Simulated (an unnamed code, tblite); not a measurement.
Removing and adding an electron: C33H36, a nanocrystal cut from hexagonal diamond. The state is a singlet with charge 0. Geometry: PBE-D4/def2-SVP. The unnamed code, gas phase; energy differences of separate SCF runs; the oxidised species was run as a doublet alone; the reduced species was run as a doublet alone.

Cartesian coordinates in Å:
```
C -2.041 1.983 1.217
C -1.216 2.420 -0.002
C 0.276 3.010 2.003
C 0.147 3.044 0.472
C -2.293 0.556 -1.394
C -0.955 1.201 -0.933
C -0.097 1.637 -2.156
C 1.301 2.238 -0.138
C 1.260 2.264 -1.671
C 0.182 0.427 -3.060
C 2.466 1.478 -2.210
C -1.240 0.935 2.002
C 0.126 1.556 2.478
C -2.322 -0.969 0.626
C -2.389 -0.896 -0.916
C -0.976 -0.314 1.116
C -0.145 0.140 -0.126
C 1.282 0.731 1.899
C 1.228 0.775 0.356
C -1.225 -1.737 -1.486
C 0.142 -1.097 -1.036
C 0.974 -0.614 -2.257
C 2.393 -0.047 -0.238
C 2.333 0.011 -1.770
C -2.450 -2.430 1.078
C -0.131 -1.355 1.897
C 1.224 -0.727 2.371
C -1.262 -3.224 0.517
C -1.362 -3.191 -1.015
C 0.092 -2.585 0.988
C 0.960 -2.118 -0.202
C 2.426 -1.489 1.803
C 2.314 -1.490 0.274
H -2.284 2.853 1.859
H -3.022 1.576 0.906
H -1.787 3.172 -0.589
H -0.470 3.673 2.485
H 1.273 3.398 2.301
H 0.218 4.092 0.112
H -3.159 1.131 -1.009
H -2.385 0.590 -2.498
H -0.680 2.398 -2.719
H 2.267 2.671 0.207
H 1.321 3.321 -2.009
H -0.761 -0.006 -3.443
H 0.743 0.734 -3.965
H 2.544 1.564 -3.312
H 3.405 1.906 -1.799
H -1.825 0.601 2.886
H 0.182 1.516 3.586
H -3.177 -0.396 1.044
H -3.351 -1.337 -1.256
H 2.247 1.180 2.226
H -1.286 -1.719 -2.594
H 1.179 -1.502 -2.894
H 3.350 0.409 0.105
H 3.179 -0.581 -2.180
H -3.404 -2.855 0.700
H -2.497 -2.500 2.183
H -0.704 -1.660 2.796
H 1.262 -0.739 3.481
H -1.312 -4.274 0.873
H -2.344 -3.597 -1.340
H -0.591 -3.834 -1.484
H 0.650 -3.353 1.558
H 1.192 -2.986 -0.852
H 3.369 -0.989 2.111
H 2.476 -2.521 2.204
H 3.157 -2.065 -0.164
```

The xTB rows come from tblite. Single mean-field runs in def2-SVP are fitted with def2-universal-jkfit.

```tsv
level	−HOMO (eV)	vertical IE (eV)	−LUMO (eV)	vertical EA (eV)	HOMO–LUMO gap (eV)	IE − EA (eV)	remarks
GFN1-xTB	11.01	12.79	3.25	1.63	7.76	11.15	–
GFN2-xTB	9.81	11.56	0.27	-1.53	9.54	13.09	–
PBE-D4/def2-SVP	5.19	–	-0.23	-1.53	5.42	–	HOMO above zero (-1 doublet)
PBE0-D4/def2-SVP	6.36	7.66	-1.09	-2.02	7.46	9.68	HOMO above zero (-1 doublet)
```

Run but left out: PBE-D4/def2-SVP (charge +1 doublet: an occupied level 0.00 eV above an empty one).   A HOMO above zero means that the electron is unbound at that level or that self-interaction error raises the level; the energy of removing that electron tells which. Raw xTB energy differences between charge states are shifted by several eV; the methods need an empirical correction for them. Sets without diffuse functions give affinities that are too small. A negative affinity means that the extra electron isn't bound; its size then hangs on the basis.

Wall times with 69 atoms in the input: PBE-D4/def2-SVP single point in the unnamed code (2 runs), 7.5 to 8.5 s each on one NVIDIA H100 GPU, with 2 threads; PBE0-D4/def2-SVP single point in the unnamed code (3 runs), 4.7 to 30 s each on one NVIDIA H100 GPU, with 2 threads. They ran on 2 threads of AMD EPYC 7R13, plus one NVIDIA H100 GPU. Each time covers all that its run computed. The hosts and some GPUs were shared, and the unnamed code was a development build.
